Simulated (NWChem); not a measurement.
|  | SMILES | formula | geometry optimised at |
|---|---|---|---|
| A | O[SiH](O)[GeH3] | GeSiH6O2 | PBE-D3(BJ)/def2-SVP |
| B | SB(Cl)Cl | BHSCl2 | PBE0/def2-SVP |
| C | C#CB(C)C#C | C5H5B | PBE0/def2-SVP |
| D | C[SiH2]Cl | CH5ClSi | PBE-D3(BJ)/def2-SVP |

Question: Rank by dipole moment, lowest first, as NWChem gives it at SCAN/6-31G*. Flexible species stand in one conformer each, which need not be the lowest.

Answer: C (0.28 D), B (1.39 D), D (2.32 D), A (3.13 D)
